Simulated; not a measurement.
CH8O2Si2 can be A, `C[SiH](O)[SiH2]O`, or B, `OC[SiH2]O[SiH3]`.

Calculated with an electronic-structure code (gas phase, PBE0-D4/def2-TZVP geometries, no zero-point term in ΔE). CCSD(T)/CBS is the MP2 limit (def2-TZVPP, def2-QZVPP) plus CCSD(T) − MP2 in def2-TZVPP, frozen cores. Functionals use def2-TZVPP. B3LYP here is the variant with VWN-RPA as its local correlation; programs differ in this. One conformer a species, not always the lowest.

Problem. Which is lower in electronic energy at CCSD(T)/CBS, and by how much? (Best estimate.)

Solution. The program gave: A, by 19.6 kcal/mol.

Problem. Give E(B) − E(A) in kcal/mol with B3LYP-D4, PBE-D4, CCSD/def2-TZVPP, B2PLYP, PBE0-D4, B3LYP, MP2/def2-TZVPP. (Estimate.)

Solution. The calculation gave: B3LYP-D4 18.4, PBE-D4 23.2, CCSD/def2-TZVPP 17.9, B2PLYP 18.6, PBE0-D4 22.0, B3LYP 18.7, MP2/def2-TZVPP 19.3. None reverses the order clearly.

Largest T1 diagnostic: 0.012.

In def2-TZVPP, CCSD(T) changes the Hartree–Fock value by +5.7 kcal/mol (the triples alone add +0.7 kcal/mol) and MP2 changes it by +6.4 kcal/mol. From PBE to PBE0 (25 % exact exchange), in def2-TZVPP and without D4, E(B) − E(A) moves by −1.2 kcal/mol.

Wall times of runs on species here (13 atoms): PBE-D4/def2-TZVPP single point (2 runs), 3 s each; CCSD(T)/def2-TZVPP single point (2 runs), 4.1 to 4.4 min each. They ran on 4 threads of Arm Neoverse V1 or Arm Neoverse V2. The hosts were shared with other jobs. The program was a development build.
